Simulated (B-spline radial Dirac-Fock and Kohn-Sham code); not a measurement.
These are calculated numbers from a radial B-spline solver; the model is Dirac-Fock orbitals of the configuration average with a finite nucleus.

**Question.** This computed X-ray form factor belongs to an atom or ion in its tabulated ground configuration. Which?

```
sin θ/λ (Å⁻¹)      f₀
         0.05  42.974
          0.3  42.063
          0.6  39.445
          0.8  37.009
          1.2  31.348
          1.4  28.496
          1.8  23.419
            3  14.839
            4  11.249
```

**Answer.** Db⁶²⁺, with 43 electrons in [Kr] 4d7. f₀ tends to the number of electrons as s goes to zero, which the first rows give only roughly, and the rate of fall reflects the nuclear charge, 105.

**Question.** This computed X-ray form factor belongs to an atom or ion in its tabulated ground configuration. Which?

| sin θ/λ (Å⁻¹) | f₀ |
| --- | --- |
| 0.1 | 9.977 |
| 0.11 | 9.972 |
| 0.15 | 9.948 |
| 0.4 | 9.636 |
| 0.47 | 9.502 |
| 0.55 | 9.327 |
| 1.04 | 7.860 |
| 1.68 | 5.584 |
| 1.97 | 4.655 |

**Answer.** As²³⁺, with 10 electrons in [He] 2s2 2p6. f₀ tends to the number of electrons as s goes to zero, which the first rows give only roughly, and the rate of fall reflects the nuclear charge, 33.
